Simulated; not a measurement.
Consider the formal hydrolysis of a Zn–C bond: `CC1=CC(C)=[O+][Zn-]([CH3])[O]1` + H₂O → `CC1=CC(C)=[O+][Zn-]([OH])[O]1` + CH₄.

Isolated molecules relaxed with PBE0-D4/def2-TZVP; ΔE leaves out vibrations. CCSD(T)/CBS is the MP2 limit (def2-TZVPP, def2-QZVPP) plus CCSD(T) − MP2 in def2-TZVPP, frozen cores. This one scheme is used for every species. Functionals use def2-TZVPP. B3LYP here is the variant with VWN-RPA as its local correlation; programs differ in this. HSE06 is defined as in plane-wave codes. Scalar relativity is left out up to krypton. Each species was taken in one conformer, which may not be the lowest.

Problem. Is it downhill or uphill in electronic energy at CCSD(T)/CBS, and by how much? (Best estimate.)

Solution. Computed: Downhill: ΔE = -13.3 kcal/mol.

Problem. What do these levels give: B2PLYP, B3LYP, HSE06, HF/def2-TZVPP, CCSD/def2-TZVPP, CCSD(T)/def2-TZVPP? (An estimate is asked.)

Solution. The program gave: B2PLYP -13.9, B3LYP -13.7, HSE06 -11.8, HF/def2-TZVPP -16.9, CCSD/def2-TZVPP -13.5, CCSD(T)/def2-TZVPP -13.0 kcal/mol.

Largest T1 diagnostic among the species: 0.017.

Leaving LDA and LC-ωPBE aside and taking each functional with its dispersion term where it has one, the values, not all of them listed here, spread over 2.7 kcal/mol, from B97M-V to PBE-D4. LDA lies +1.2 kcal/mol from PBE without D4. In def2-TZVPP, CCSD(T) changes the Hartree–Fock value by +3.9 kcal/mol (the triples alone add +0.5 kcal/mol) and MP2 by +4.4 kcal/mol.

Wall-clock times of runs on species here (3 to 19 atoms): CCSD(T)/def2-TZVPP single point (2 runs), 0.3 to 0.55 s each on 2 threads; PBE0-D4/def2-TZVP relaxation (4 runs), 0.8 to 93 s each on 2 to 4 threads, plus one NVIDIA H100 GPU for 2 of the runs. The processor was AMD EPYC 7R13 (where recorded). Some hosts and some GPUs were shared with other jobs. The program was a development build.
